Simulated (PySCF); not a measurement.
Metal–ligand bonds in Ti(F)3–Y. Isolated molecules, 0 K electronic values unless said otherwise. One relaxed conformer stands for each flexible species; it need not be the lowest. Multiplicities are imposed; where one is given, others were not computed. Strings in code marks are SMILES.

The numbers are results of PySCF with PBE-D3(BJ)/def2-TZVP // PBE-D3(BJ)/def2-SVP, not measurements. 

| species | charge on the central atom (Mulliken) (e) | LUMO (eV) | charge on the central atom (meta-Löwdin) (e) |
|---|---|---|---|
| Y = Cl ([Ti(F)3(Cl)]) | 1.37 | -4.30 | 1.42 |
| Y = F ([Ti(F)4]) | 1.48 | -4.10 | 1.54 |
| Y = Br ([Ti(F)3(Br)]) | ? | -4.30 | 1.41 |
| Y = OH ([Ti(F)3(OH)]) | 1.45 | -3.61 | ? |
| Y = NH2 ([Ti(F)3(NH2)]) | 1.42 | -3.53 | ? |
| Y = CH3 ([Ti(F)3(CH3)]) | ? | -3.62 | 1.44 |

Task: Complete the blanks.

Result: 
- Y = Br ([Ti(F)3(Br)]), charge on the central atom (Mulliken) (e): 1.35
- Y = OH ([Ti(F)3(OH)]), charge on the central atom (meta-Löwdin) (e): 1.49
- Y = NH2 ([Ti(F)3(NH2)]), charge on the central atom (meta-Löwdin) (e): 1.43
- Y = CH3 ([Ti(F)3(CH3)]), charge on the central atom (Mulliken) (e): 1.34
